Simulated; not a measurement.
All-electron atom: Pd in [Kr] 4d10.

Method: Dirac Kohn-Sham, PBE, spin-unpolarised, spherical densities, finite nucleus; Fermi nuclear charge, rms radius 4.5318 fm; computed with a radial shooting solver on a logarithmic mesh with Libxc functionals.

Energy parts (eV):
part                       energy
total                 -137331.610
kinetic                143436.629
electron-nucleus      -332893.743
Hartree                 56050.479
exchange-correlation    -3924.976

Orbitals (lengths in bohr, moments of r in powers of bohr; r(90%) holds 90 % of the orbital's charge):
orbital  occ.  eigenvalue (eV)   <1/r>      <r^4>  r(90%)  small-component weight
1s1/2       2        -24151.61   48.24  4.883e-06  0.0571                2.83e-02
2s1/2       2        -3525.274   11.09  0.0008736   0.214                5.91e-03
2p1/2       2        -3269.927   11.07  0.0005711   0.192                5.92e-03
2p3/2       4        -3110.525   10.43  0.0006544   0.199                5.69e-03
3s1/2       2        -635.5610   3.863    0.04161   0.559                1.65e-03
3p1/2       2        -534.7694   3.767    0.04155   0.560                1.59e-03
3p3/2       4        -506.9865   3.612    0.04635   0.575                1.53e-03
3d3/2       4        -328.5362   3.444    0.04303   0.564                1.42e-03
3d5/2       6        -322.9969   3.404    0.04455   0.569                1.40e-03
4s1/2       2         -85.2801   1.461      1.571    1.38                4.07e-04
4p1/2       2         -54.2243   1.335      2.312    1.52                3.50e-04
4p3/2       4         -49.7984   1.286      2.634    1.57                3.32e-04
4d3/2       4          -4.3163  0.8920      26.23    2.62                1.74e-04
4d5/2       6          -3.8814  0.8741      29.93    2.69                1.68e-04

The highest occupied level is 4d5/2 at -3.881 eV. Summed over all electrons, <r^2> = 45.16 bohr^2, which gives a Langevin (diamagnetic) susceptibility term of -35.8 x 10^-6 cm^3/mol.

Run on one thread of a shared host, so times are rough (Arm Neoverse V2): 0.12 s of CPU time, 0.12 s wall, 16 iterations on 2381 mesh points.
